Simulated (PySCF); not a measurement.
B(H)3(OMe2) (C2H9BO), SMILES B.COC (of its parts, which are bonded in the computed structure), neutral, multiplicity 1. Atoms are numbered in the order given.

```xyz
13

B      1.5886     0.0774     0.0000
H      2.0032    -0.4273     1.0278
H      2.0032    -0.4273    -1.0278
H      1.5784     1.3036     0.0000
C     -0.6942     0.0688    -1.1938
O     -0.0104    -0.3274     0.0000
C     -0.6942     0.0688     1.1938
H     -0.7259     1.1692    -1.2618
H     -0.1202    -0.3391    -2.0326
H     -1.7110    -0.3510    -1.1768
H     -1.7110    -0.3510     1.1768
H     -0.7259     1.1692     1.2618
H     -0.1202    -0.3391     2.0326
```

Geometry optimised at r2SCAN-D4/def2-SVP. The structure was generated by enumeration; whether it is a known compound was not checked.

Method: TDA-PBE/def2-SVPD (PySCF).

Vertical excitations. The molecule is in vacuum. State labels are in the subgroup Cs.

| state | symmetry | energy (eV) | λ (nm) | f | main pairs |
|---|---|---|---|---|---|
| S1 | A' | 6.12 | 203 | 0.019 | HOMO→LUMO 99 % |
| S2 | A" | 6.35 | 195 | 0.013 | HOMO−1→LUMO 100 % |
| S3 | A' | 6.57 | 189 | 0.004 | HOMO→LUMO+1 99 % |
| S4 | A" | 6.78 | 183 | 0.005 | HOMO−1→LUMO+1 100 % |
| S5 | A" | 7.05 | 176 | 0.004 | HOMO→LUMO+2 100 % |
| S6 | A' | 7.33 | 169 | 0.011 | HOMO−1→LUMO+2 99 % |
| S7 | A' | 7.44 | 167 | 0.056 | HOMO→LUMO+3 99 % |
| S8 | A" | 7.68 | 161 | 0.024 | HOMO−1→LUMO+3 99 % |
| S9 | A' | 7.75 | 160 | 0.018 | HOMO−2→LUMO 83 %, HOMO→LUMO+4 15 % |
| S10 | A' | 7.81 | 159 | 0.003 | HOMO→LUMO+4 82 %, HOMO−2→LUMO 14 % |
| T1 | A' | 5.99 | 207 | 0 | HOMO→LUMO 98 % |
| T2 | A" | 6.24 | 199 | 0 | HOMO−1→LUMO 98 % |
| T3 | A' | 6.39 | 194 | 0 | HOMO→LUMO+1 98 % |
| T4 | A" | 6.64 | 187 | 0 | HOMO−1→LUMO+1 97 % |
Triplets are in the Tamm–Dancoff approximation.
